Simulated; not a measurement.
The mendelevium ion Md6+, configuration [Rn] 5f8 7s1 (not the ground configuration). All-electron calculation, scalar-relativistic Kohn-Sham, r2SCAN, spin-polarised, spherical densities, finite nucleus; open shells are filled with parallel spins first (spin-orbit coupling, left out, can overturn this in heavy ions); meta-GGA in the generalised Kohn-Sham scheme; Fermi nuclear charge, rms radius 5.89 fm (estimated from 0.836 A^(1/3) + 0.57 fm). Program: a radial shooting solver on a logarithmic mesh with Libxc functionals.

Normalised radial functions P(r) = r R(r), r in bohr:

```
   r/bohr * 5f up (the largest magnitude, 1.15, reaches the edge; | marks zero)
 0.001234                             *
 0.001673                             *
 0.002267                             *
 0.003097                             *
 0.004197                             *
 0.005688                             *
 0.007709                             *
  0.01045                             *
  0.01416                             *
  0.01919                             *
  0.02601                             *
  0.03525                             *
  0.04777                             |*
  0.06526                             |  *
  0.08845                             |     *
   0.1199                             |         *
   0.1625                             |             *
   0.2202                             |             *
   0.2984                             |       *
   0.4044                        *    |
   0.5481         *                   |
   0.7428  *                          |
    1.007     *                       |
    1.364              *              |
    1.864                       *     |
    2.526                           * |
    3.423                             *
     4.64                             *
    6.288                             *
```

5f up: eigenvalue -101.78 eV, 1 radial node at r = 0.362 bohr, <r> = 0.918 bohr, 90 % of the charge inside 1.39 bohr.

Time and hardware: the run behind this needed 0.65 s (wall time) on one thread (processor not recorded).
